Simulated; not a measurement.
Cd IV, configuration [Kr] 4d9.

Calculated with a radial shooting solver on a logarithmic mesh with Libxc functionals: scalar-relativistic Kohn-Sham, XLYP, spin-polarised, spherical densities, finite nucleus; open shells are filled with parallel spins first (spin-orbit coupling, left out, can overturn this in heavy ions); Fermi nuclear charge, rms radius 4.6087 fm.

Energy parts (eV):
total: -152200.850
kinetic: 158379.888
electron-nucleus: -366358.769
Hartree: 59978.376
exchange-correlation: -4200.345

Orbitals (lengths in bohr, moments of r in powers of bohr; r(90%) holds 90 % of the orbital's charge):
orbital  occ.  eigenvalue (eV)      <r>  <1/r>  r(90%)
1s up       1        -26567.53  0.03040  50.64  0.0546
1s down     1        -26567.53  0.03040  50.64  0.0546
2s up       1        -3975.212   0.1316  11.52   0.203
2s down     1        -3974.992   0.1316  11.52   0.203
2p up       3        -3570.994   0.1148  11.11   0.187
2p down     3        -3570.826   0.1148  11.11   0.187
3s up       1        -769.9887   0.3584  4.062   0.528
3s down     1        -769.8807   0.3584  4.062   0.527
3p up       3        -637.4180   0.3571  3.869   0.537
3p down     3        -637.2946   0.3571  3.869   0.537
3d up       5        -429.8670   0.3347  3.642   0.529
3d down     5        -429.6732   0.3347  3.642   0.529
4s up       1        -141.7373   0.8753  1.579    1.27
4s down     1        -140.9144   0.8750  1.580    1.27
4p up       3        -102.5559   0.9517  1.428    1.40
4p down     3        -101.7186   0.9518  1.428    1.40
4d up       5         -46.1086    1.199  1.111    1.86
4d down     4         -45.3229    1.203  1.108    1.88

The highest occupied level is 4d down at -45.323 eV. Summed over all electrons, <r^2> = 25.98 bohr^2, which gives a Langevin (diamagnetic) susceptibility term of -20.6 x 10^-6 cm^3/mol. The density falls to 0.001 e/bohr^3 at r = 3.05 bohr. The electron density at the nucleus is 1.638e+05 e/bohr^3 (large components only). The spin density at the nucleus is -0.8561 e/bohr^3 (1s -0.0267, 2s -0.4640, 3s 0.1714, 4s -0.5366). For comparison, the ionisation energy in NIST's Atomic Spectra Database is 51 eV (theoretical). In exact Kohn-Sham theory the highest level is minus the ionisation energy, but local and semilocal functionals leave it too shallow, through self-interaction and a potential that decays too fast; potentials with the right tail come closer. Spin moment in Bohr magnetons: 1.

The calculation behind this needed 0.28 s (wall time) on one thread (processor not recorded).
